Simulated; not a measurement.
Kinetic energies: the exact non-interacting value of the Kohn-Sham orbitals and orbital-free approximations, as 100 (|E| - |E exact|)/|E exact|, negative where the magnitude is too small. Species: In2+ [Kr] 4d10 5s1; Ti4+ [Ar]; As3+ [Ar] 3d10 4s2; Cm3+ [Rn] 5f7. Calculated with a radial shooting solver on a logarithmic mesh with Libxc functionals: non-relativistic Kohn-Sham, exchange-only PBE, spin-polarised, spherical densities, point nucleus. Every spin shell is full or empty, so the densities are truly spherical. Functionals are evaluated on that one density, not self-consistently.

| functional | In2+ | Ti4+ | As3+ | Cm3+ |
|---|---|---|---|---|
| exact (hartree) | 5738.68 | 844.959 | 2231.98 | 28389.9 |
| Thomas-Fermi | -5.32 | -6.86 | -6.10 | -4.34 |
| von Weizsacker | -58.16 | -44.62 | -52.16 | -66.70 |
| TF + vW | +36.52 | +48.52 | +41.74 | +28.96 |
| TF + vW/9 | -0.67 | -0.71 | -0.79 | -0.64 |
| TF + vW/5 | +3.05 | +4.21 | +3.47 | +2.32 |
| LC94 | +0.08 | +0.02 | -0.03 | +0.04 |
| APBEK | +0.13 | +0.13 | +0.06 | +0.06 |
| revAPBEK | +0.31 | +0.43 | +0.28 | +0.19 |
| Perdew 92 | -0.66 | -0.70 | -0.78 | -0.63 |
| Thakkar | -0.56 | -0.30 | -0.51 | -0.81 |
| Pearson | -0.92 | -1.41 | -1.17 | -0.77 |
| LKT | +19.35 | +27.11 | +22.57 | +14.88 |
| PG1 | +15.21 | +21.74 | +17.86 | +11.58 |
| DePristo-Kress | -0.08 | -0.03 | -0.13 | -0.19 |
| Ernzerhof | -0.39 | -0.19 | -0.42 | -0.45 |

Timing: 4 timed runs behind this took 0.1 to 0.26 s of wall time each, on one thread (processor not recorded).
